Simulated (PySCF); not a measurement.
Here is a job for PySCF: singlet methanol with one C–H bond (C1–H5) stretched far towards breaking. The CASSCF run starts from a restricted Hartree–Fock (RHF) reference, which describes such a stretched bond poorly.
```python
from pyscf import gto, scf, mcscf
import numpy

mol = gto.M(
    atom='''
C    -0.05774864    0.65750333    0.00623833
O    -0.03498085   -0.74857812   -0.00758921
H    -1.10610419    0.95010140    0.00407242
H     0.88017380   -1.04794998   -0.00613415
H     1.09322934    1.62802731    2.16166724
H     0.43044352    1.07956523   -0.87898825
''',
    basis='def2-svp',
    verbose=3,
)

mf = scf.RHF(mol)
mf.kernel()
mc = mcscf.CASSCF(mf, 7, 6)
mc.fix_spin_(ss=0.0)
mc.kernel()
occ = numpy.linalg.eigvalsh(mc.fcisolver.make_rdm1(mc.ci, mc.ncas, mc.nelecas))[::-1]
ss = mc.fcisolver.spin_square(mc.ci, mc.ncas, mc.nelecas)[0]
print('natural occupations', occ.round(4), ' <S^2>', round(ss, 4))
```

Task: Predict the natural occupations of the active orbitals from CASSCF(6,7)/def2-SVP run with PySCF.

Result: 1.98, 1.98, 1.49, 0.51, 0.02, 0.02, 0.00

Task: Give the dipole moment of the RHF/def2-SVP reference (not of the CASSCF wavefunction).

Result: 3.22 D

Task: Estimate the Mulliken (on the basis functions themselves) charges in atom order of the RHF/def2-SVP reference (not of the CASSCF wavefunction).

Result: C1 0.22, O2 -0.38, H3 0.09, H4 0.23, H5 -0.25, H6 0.09

Task: What HOMO-LUMO gap does the RHF/def2-SVP reference give?

Result: 8.31 eV

Task: Estimate the total energy that CASSCF(6,7)/def2-SVP returns for this input.

Result: -114.873752 Ha

Task: Estimate the HOMO energy of the RHF/def2-SVP reference for this input.

Result: -8.20 eV
